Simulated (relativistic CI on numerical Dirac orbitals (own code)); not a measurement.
## Electric-dipole transitions in At⁴⁶⁺

Calculated at this level of theory: Dirac-Coulomb-Breit CI, orbitals from a KLI potential per configuration, QED by a radiative potential, unscaled Slater integrals (own radial code, finite nucleus).

Configuration list (outside the closed core [Ar] 3d10): 4s2 4p6 4d3, 4s2 4p6 4d2 4f, 4s2 4p5 4d4, 4s 4p6 4d4, 4s2 4p5 4d3 4f, 4s 4p6 4d3 4f, 4s2 4p6 4d2 5s, 4s2 4p6 4d 4f 5s, 4s2 4p6 4d2 5p, 4s2 4p6 4d2 5d, 4s2 4p5 4d3 5s, 4p6 4d4 4f, 4s2 4p6 4d2 5f, 4s2 4p5 4d3 5p, 4s 4p6 4d2 4f 5s, 4s2 4p6 4d 5s 5p, 4s2 4p6 4d2 5g, 4s 4p6 4d3 5s, 4s2 4p6 4d2 6s, 4s2 4p6 4d2 6p, 4s2 4p6 4d2 6f, 4s2 4p6 4d2 7p, 4s2 4p6 4d 4f2, 4s2 4p6 4f3, 4s2 4p5 4d 4f3, 4s 4p6 4d 4f3, 4s2 4p6 4f2 5s, 4s2 4p6 4d 5s2, 4s2 4p6 4f 5s2, 4s2 4p5 4d 4f 5s2, 4s 4p6 4d 4f 5s2, 4s2 4p6 4d 5p2, 4s2 4p6 4f 5p2, 4s2 4p5 4d 4f 5p2, 4s 4p6 4d 4f 5p2, 4s2 4p6 5s 5p2. Double excitations out of closed p, d and f shells are left out; levels of such configurations are missing from the list, as are those of other unlisted configurations, and high levels can miss mixing partners. These lack a partner that the ground configuration has and come out too high: 4s2 4p6 4d2 5p, 4s2 4p6 4d2 5d, 4s2 4p5 4d3 5s, 4s2 4p6 4d2 5f, 4s2 4p5 4d3 5p.

| λ vac (Å) | Lower | Upper | A (s⁻¹) | gf | Branching (%) |
| --- | --- | --- | --- | --- | --- |
| 28.558 | 4s2 4p6 4d3 2G_7/2 [4] | 4s2 4p5 4d4 2D°_5/2 [234] | 2.97e+12 | 2.18e+00 | 34.1 |
| 28.763 | 4s2 4p6 4d3 2H_9/2 [5] | 4s2 4p5 4d4 2F°_7/2 [227] | 4.51e+12 | 4.48e+00 | 52.8 |
| 28.912 | 4s2 4p6 4d3 4F_9/2 [9] | 4s2 4p5 4d4 4D°_7/2 [275] | 2.99e+12 | 3.00e+00 | 43.3 |
| 28.921 | 4s2 4p6 4d3 4F_9/2 [9] | 4s2 4p5 4d4 2H°_11/2 [274] | 1.92e+12 | 2.89e+00 | 23.8 |
| 29.155 | 4s2 4p6 4d3 4F_7/2 [8] | 4s2 4p5 4d4 2F°_5/2 [262] | 3.42e+12 | 2.62e+00 | 64.2 |
| 29.185 | 4s2 4p6 4d3 2F_7/2 [15] | 4s2 4p5 4d4 2D°_5/2 [298] | 4.31e+12 | 3.30e+00 | 53.9 |
| 29.188 | 4s2 4p6 4d3 4P_5/2 [12] | 4s2 4p5 4d4 4D°_7/2 [275] | 3.49e+12 | 3.57e+00 | 50.5 |
| 29.206 | 4s2 4p6 4d3 2F_7/2 [15] | 4s2 4p5 4d4 2F°_7/2 [295] | 4.57e+12 | 4.68e+00 | 64.4 |
| 29.233 | 4s2 4p6 4d3 2H_11/2 [13] | 4s2 4p5 4d4 2G°_9/2 [276] | 4.57e+12 | 5.86e+00 | 75.9 |
| 29.244 | 4s2 4p6 4d3 2H_11/2 [13] | 4s2 4p5 4d4 2H°_11/2 [274] | 6.14e+12 | 9.44e+00 | 76.1 |
| 29.298 | 4s2 4p6 4d3 4F_3/2 [1] | 4s2 4p5 4d4 4D°_1/2 [218] | 8.50e+12 | 2.19e+00 | 99.2 |
| 29.340 | 4s2 4p6 4d3 4F_9/2 [9] | 4s2 4p5 4d4 2G°_9/2 [261] | 1.84e+12 | 2.38e+00 | 45.7 |
| 29.357 | 4s2 4p6 4d3 2D_5/2 [7] | 4s2 4p5 4d4 2D°_5/2 [234] | 4.06e+12 | 3.15e+00 | 46.6 |
| 29.572 | 4s2 4p6 4d3 2D_5/2 [7] | 4s2 4p5 4d4 2F°_7/2 [227] | 1.90e+12 | 1.99e+00 | 22.2 |
| 29.595 | 4s2 4p6 4d3 2G_9/2 [17] | 4s2 4p5 4d4 2H°_11/2 [399] | 5.21e+12 | 8.22e+00 | 99.5 |
| 29.849 | 4s2 4p6 4d3 4F_5/2 [2] | 4s2 4p5 4d4 2G°_7/2 [223] | 1.41e+12 | 1.51e+00 | 32.0 |
| 30.151 | 4s2 4p6 4d3 4P_3/2 [3] | 4s2 4p5 4d4 4F°_5/2 [221] | 1.78e+12 | 1.46e+00 | 40.8 |
| 30.226 | 4s2 4p6 4d3 4F_5/2 [2] | 4s2 4p5 4d4 4D°_3/2 [220] | 3.18e+12 | 1.74e+00 | 66.1 |
| 30.228 | 4s2 4p6 4d3 2G_7/2 [4] | 4s2 4p5 4d4 2G°_7/2 [223] | 2.44e+12 | 2.67e+00 | 55.4 |
| 30.250 | 4s2 4p6 4d3 2H_9/2 [5] | 4s2 4p5 4d4 2H°_9/2 [222] | 3.89e+12 | 5.33e+00 | 83.5 |
| 31.069 | 4s2 4p6 4d3 4F_9/2 [9] | 4s2 4p5 4d4 4I°_11/2 [237] | 1.40e+12 | 2.43e+00 | 79.9 |
| 31.211 | 4s2 4p6 4d3 2H_11/2 [13] | 4s2 4p5 4d4 2I°_13/2 [241] | 1.66e+12 | 3.39e+00 | 100.0 |
| 39.098 | 4s2 4p6 4d3 4F_3/2 [1] | 4s2 4p6 4d2 4f 4G°_5/2 [102] | 3.95e+12 | 5.44e+00 | 98.1 |
| 39.127 | 4s2 4p6 4d3 4F_5/2 [2] | 4s2 4p6 4d2 4f 2G°_7/2 [165] | 1.42e+12 | 2.61e+00 | 42.1 |
| 39.186 | 4s2 4p6 4d3 4F_5/2 [2] | 4s2 4p6 4d2 4f 4F°_5/2 [164] | 1.72e+12 | 2.37e+00 | 55.6 |
| 39.278 | 4s2 4p6 4d3 2G_7/2 [4] | 4s2 4p6 4d2 4f 2H°_9/2 [171] | 2.63e+12 | 6.08e+00 | 70.3 |
| 39.280 | 4s2 4p6 4d3 2H_9/2 [5] | 4s2 4p6 4d2 4f 2H°_9/2 [171] | 8.10e+11 | 1.87e+00 | 21.7 |
| 39.470 | 4s2 4p6 4d3 4P_3/2 [3] | 4s2 4p6 4d2 4f 4F°_3/2 [166] | 1.71e+12 | 1.60e+00 | 54.9 |
| 39.474 | 4s2 4p6 4d3 2H_9/2 [5] | 4s2 4p6 4d2 4f 2I°_11/2 [168] | 3.30e+12 | 9.26e+00 | 96.4 |
| 39.486 | 4s2 4p6 4d3 4F_3/2 [1] | 4s2 4p5 4d4 2D°_3/2 [96] | 1.27e+12 | 1.19e+00 | 90.3 |
| 39.781 | 4s2 4p6 4d3 2G_7/2 [4] | 4s2 4p6 4d2 4f 2G°_7/2 [165] | 1.39e+12 | 2.64e+00 | 41.1 |
| 40.176 | 4s2 4p6 4d3 4F_7/2 [8] | 4s2 4p6 4d2 4f 2F°_7/2 [198] | 1.36e+12 | 2.63e+00 | 45.0 |
| 40.410 | 4s2 4p6 4d3 4F_7/2 [8] | 4s2 4p6 4d2 4f 4G°_9/2 [195] | 1.43e+12 | 3.51e+00 | 46.6 |
| 40.577 | 4s2 4p6 4d3 2D_5/2 [7] | 4s2 4p6 4d2 4f 2F°_5/2 [173] | 1.44e+12 | 2.14e+00 | 59.7 |
| 40.643 | 4s2 4p6 4d3 4F_9/2 [9] | 4s2 4p6 4d2 4f 4G°_11/2 [196] | 1.61e+12 | 4.79e+00 | 58.7 |
| 40.738 | 4s2 4p6 4d3 4F_9/2 [9] | 4s2 4p6 4d2 4f 4G°_9/2 [195] | 1.43e+12 | 3.56e+00 | 46.6 |
| 40.840 | 4s2 4p6 4d3 2H_11/2 [13] | 4s2 4p6 4d2 4f 2I°_13/2 [200] | 2.32e+12 | 8.11e+00 | 100.0 |
| 41.067 | 4s2 4p6 4d3 2F_7/2 [15] | 4s2 4p6 4d2 4f 2G°_9/2 [205] | 2.15e+12 | 5.44e+00 | 85.2 |
| 41.283 | 4s2 4p6 4d3 2H_11/2 [13] | 4s2 4p6 4d2 4f 4G°_11/2 [196] | 1.05e+12 | 3.23e+00 | 38.4 |
| 42.082 | 4s2 4p6 4d3 2H_9/2 [5] | 4s2 4p6 4d2 4f 2G°_9/2 [135] | 1.02e+12 | 2.71e+00 | 74.0 |
| 44.244 | 4s2 4p6 4d3 2H_11/2 [13] | 4s2 4p5 4d4 2G°_9/2 [180] | 1.03e+12 | 3.02e+00 | 67.7 |
| 44.518 | 4s2 4p6 4d3 2G_9/2 [17] | 4s2 4p5 4d4 2F°_7/2 [210] | 1.68e+12 | 3.99e+00 | 95.9 |
| 44.603 | 4s2 4p6 4d3 2G_9/2 [17] | 4s2 4p6 4d2 4f 2H°_11/2 [209] | 1.30e+12 | 4.66e+00 | 91.1 |
| 44.609 | 4s2 4p6 4d3 2G_9/2 [17] | 4s2 4p6 4d2 4f 2G°_9/2 [208] | 1.58e+12 | 4.72e+00 | 94.2 |
| 45.887 | 4s2 4p6 4d3 2H_11/2 [13] | 4s2 4p6 4d2 4f 2H°_11/2 [163] | 7.84e+11 | 2.97e+00 | 56.7 |

Terms are leading LS components. Brackets give the number of a level in order of energy, since labels repeat. The list gives strong lines, with weight on those to low levels, without lines whose two gauges differ by over a factor of 2.5, among the lowest 400 of 9541 levels, so that lines to higher ones, which can be the strongest, are missing. Levels whose partners in the same complex of configurations lie outside the list can be far off, and so can their lines. Rates are taken at the computed energies, electric ones in the length gauge.

At this charge energies of transitions that change n are usually good to better than 1 %, and those within a shell (Δn = 0) to a few per cent.

LS names give the leading component of a level, which can be under half, so a name can repeat, a term be missing and a line seem to break the LS rules.

Run time: the calculation behind this took 12 s of wall time on one thread of Arm Neoverse V2. The host was shared with other jobs.
